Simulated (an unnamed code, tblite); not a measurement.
Removing an electron: fac-VBr3(THF)3 (C₁₂H₂₄Br₃O₃V). Charge 0, multiplicity 3. Geometry: PBE-D4/def2-SVP. The unnamed code, gas phase; energy differences of separate SCF runs; the oxidised species was run as a doublet alone.

```
atom    x (Å)    y (Å)    z (Å)
  V1  -0.7223  -1.4289  -0.1589
 Br2  -3.1482  -1.5189  -0.4469
  O3   1.4322  -0.9175  -0.0940
  C4   2.0126  -0.1215  -1.1671
  C5   3.5117  -0.3789  -1.0869
  C6   3.5397  -1.8521  -0.6634
  C7   2.4113  -1.9143   0.3563
  H8   1.7136   0.9335  -1.0118
  H9   1.5924  -0.4841  -2.1300
 H10   4.0194  -0.1839  -2.0517
 H11   3.9842   0.2635  -0.3133
 H12   3.2968  -2.5042  -1.5276
 H13   4.5094  -2.1775  -0.2388
 H14   1.8973  -2.8910   0.4162
 H15   2.7434  -1.6182   1.3754
Br16  -0.0992  -2.8817  -2.0253
 O17  -0.8462   0.0574   1.4770
 C18   0.3380   0.3464   2.2751
 C19  -0.1904   0.9743   3.5584
 C20  -1.4983   0.1991   3.7548
 C21  -2.0364   0.1145   2.3337
 H22   1.0028   1.0012   1.6784
 H23   0.8574  -0.6143   2.4795
 H24   0.5222   0.8645   4.3991
 H25  -0.3912   2.0578   3.4172
 H26  -1.2861  -0.8218   4.1340
 H27  -2.2103   0.6904   4.4462
 H28  -2.6480  -0.7818   2.1234
 H29  -2.6125   1.0206   2.0445
Br30  -0.5219  -3.0713   1.6406
 O31  -0.8300   0.3781  -1.4326
 C32  -1.4501   1.5880  -0.9069
 C33  -1.8206   2.4117  -2.1334
 C34  -2.2010   1.3111  -3.1305
 C35  -1.1371   0.2566  -2.8625
 H36  -0.7278   2.0745  -0.2227
 H37  -2.3536   1.2878  -0.3342
 H38  -2.6421   3.1240  -1.9227
 H39  -0.9479   2.9926  -2.5008
 H40  -3.2021   0.9005  -2.8855
 H41  -2.2059   1.6457  -4.1861
 H42  -1.4580  -0.7840  -3.0521
 H43  -0.1972   0.4520  -3.4240
```

The xTB rows come from tblite. Single mean-field runs in def2-TZVP are fitted with def2-universal-jkfit.

```
              level  −HOMO (eV)  vertical IE (eV)  −LUMO (eV)  HOMO–LUMO gap (eV)                                     remarks
           GFN1-xTB           –             10.95           –                   –                                           –
           GFN2-xTB           –             11.22           –                   –                                           –
   PBE-D4/def2-TZVP        4.11              6.49        3.76                0.35                                           –
r2SCAN-D4/def2-TZVP        4.81              6.95        3.83                0.98  spin-contaminated (⟨S²⟩ 0.83) (+1 doublet)
  PBE0-D4/def2-TZVP        6.38              7.54        2.73                3.65  spin-contaminated (⟨S²⟩ 0.83) (+1 doublet)
```

  HOMO and LUMO are the levels of the spin that leaves or enters (xTB has no such levels and no spin-polarisation term). Other spin states of the ions may lie lower, which would lower the ionisation energy or raise the affinity. Raw xTB energy differences between charge states are shifted by several eV; the methods need an empirical correction for them.

Wall-clock times with 43 atoms in the input: PBE-D4/def2-TZVP single point in the unnamed code (2 runs), 9.5 to 14 s each on one NVIDIA H100 GPU, with 4 threads; r2SCAN-D4/def2-TZVP single point in the unnamed code (2 runs), 11 to 20 s each on one NVIDIA H100 GPU, with 4 threads; PBE0-D4/def2-TZVP single point in the unnamed code (2 runs), 17 to 21 s each on one NVIDIA H100 GPU, with 4 threads. They ran on 4 threads of AMD EPYC 7R13, plus one NVIDIA H100 GPU. Each time covers all that its run computed. The hosts and some GPUs were shared, so the times are rough. The unnamed code was a development build.
